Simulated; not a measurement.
The first iterations of a band of CH4NNaSi (8 atoms, charge 0, multiplicity 1).

The calculation used RKS PBE/def2-SVP.

```yaml
movable_images: 9
climbing_image: yes
spring: 5.0 eV/Å²
optimiser: quadratic models (default)
start_path: through a guess of the saddle point
force_threshold: 0.5 eV/Å
iteration_limit: 60
end_points: relaxed
```

First end point:

```xyz
8
Properties=species:S:1:pos:R:3
N -0.887 1.761 0.091
C -0.056 0.919 -0.422
Si 0.458 -0.824 0.199
Na -0.790 -2.829 -1.267
H -1.245 1.385 0.994
H 0.392 1.229 -1.402
H 1.978 -0.849 0.115
H 0.151 -0.793 1.691
```

Last end point:

```xyz
8
Properties=species:S:1:pos:R:3
N -0.210 1.917 -0.424
C -0.640 0.786 0.022
Si 0.313 -0.857 0.309
Na -0.201 -2.693 -1.715
H 0.819 1.858 -0.573
H -1.743 0.739 0.218
H 1.765 -0.422 0.468
H -0.105 -1.328 1.695
```

| iteration | highest image above the first end (eV) | largest band force component (eV/Å) |
| --- | --- | --- |
| 1 | 4.116 | 13.233 |
| 2 | 0.531 | 2.408 |

**Question.** Does the band converge within its limit, and where does its top end?

**Answer.** It converged. It ended after 6 iterations with the highest image 0.151 eV above the first end. The threshold of 0.5 eV/Å is loose, so the images may lie well off the minimum-energy path. The order of the stationary point at the top wasn't checked.

Time of the run: 120 s on 1 thread of Intel(R) Xeon(R) Platinum 8488C (Sapphire Rapids) (shared host), peak memory 0.26 GiB.
